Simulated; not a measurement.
Input:

Input:
```yaml
crystal:
  periodic: [false, false, false]
  atoms:
    - {symbol: Zr, position_ang: [0.21365065, -0.00007267, -0.05005740]}
    - {symbol: F, position_ang: [-0.74201059, 1.35210404, -1.03129778]}
    - {symbol: F, position_ang: [-0.20754787, -1.35178106, 1.25377510]}
basis:
  gaussian:
    orbitals: def2-TZVPD
hamiltonian:
  xc: {name: wB97X}
magnetization: {spin_polarized: true, initial_magnetization: 2}
```

Question: Which total energy does the run end on?

Answer: -246.85835 Eh (wB97X/def2-TZVPD). The basis has 120 functions.

The spin state was set by rule; other spins were not relaxed.
